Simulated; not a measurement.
Cf XXIII, configuration [Xe] 4f14 5d8.

All-electron calculation, Dirac Kohn-Sham, XLYP, spin-unpolarised, spherical densities, finite nucleus; open shells fill j = l - 1/2 first; Fermi nuclear charge, rms radius 5.84 fm (estimated from 0.836 A^(1/3) + 0.57 fm). Program: a radial shooting solver on a logarithmic mesh with Libxc functionals.

Energy parts (Ry):
total: -65824.7820
kinetic: 83637.4077
electron-nucleus: -169772.1258
Hartree: 21353.3549
exchange-correlation: -1043.4188

Orbitals (lengths in bohr, moments of r in powers of bohr; r(max) is where P^2 peaks):
| orbital | occ. | eigenvalue (Ry) | <1/r> | r(max) |
|---|---|---|---|---|
| 1s1/2 | 2 | -9969.486 | 137.8 | 0.007213 |
| 2s1/2 | 2 | -1938.819 | 35.37 | 0.04398 |
| 2p1/2 | 2 | -1877.628 | 35.41 | 0.03075 |
| 2p3/2 | 4 | -1490.474 | 24.53 | 0.04049 |
| 3s1/2 | 2 | -527.1832 | 12.78 | 0.1246 |
| 3p1/2 | 2 | -498.6576 | 12.70 | 0.1147 |
| 3p3/2 | 4 | -407.9162 | 9.814 | 0.1339 |
| 3d3/2 | 4 | -362.7640 | 9.717 | 0.1024 |
| 3d5/2 | 6 | -345.0583 | 9.175 | 0.1074 |
| 4s1/2 | 2 | -166.2058 | 5.498 | 0.2760 |
| 4p1/2 | 2 | -152.9767 | 5.395 | 0.2712 |
| 4p3/2 | 4 | -128.4111 | 4.405 | 0.3074 |
| 4d3/2 | 4 | -107.4166 | 4.234 | 0.2940 |
| 4d5/2 | 6 | -102.9881 | 4.044 | 0.3041 |
| 4f5/2 | 6 | -75.39333 | 3.808 | 0.2541 |
| 4f7/2 | 8 | -74.16771 | 3.737 | 0.2585 |
| 5s1/2 | 2 | -64.83490 | 2.555 | 0.5582 |
| 5p1/2 | 2 | -59.28557 | 2.459 | 0.5686 |
| 5p3/2 | 4 | -52.45127 | 2.106 | 0.6354 |
| 5d3/2 | 4 | -43.99423 | 1.943 | 0.6641 |
| 5d5/2 | 4 | -42.84794 | 1.878 | 0.6829 |
| 6s1/2 | 0 | -33.58426 | 1.367 | 1.037 |
| 5f5/2 | 0 | -32.72693 | 1.630 | 0.7390 |
| 5f7/2 | 0 | -32.46012 | 1.610 | 0.7476 |
| 6p1/2 | 0 | -31.21203 | 1.308 | 1.076 |
| 6p3/2 | 0 | -28.76427 | 1.167 | 1.181 |
| 6d3/2 | 0 | -25.11252 | 1.078 | 1.279 |
| 6d5/2 | 0 | -24.68237 | 1.053 | 1.306 |

The highest occupied level is 5d5/2 at -582.98 eV. The density falls to 0.001 e/bohr^3 at r = 1.68 bohr.

Cost: the calculation behind this took 0.23 s on one thread (processor not recorded).
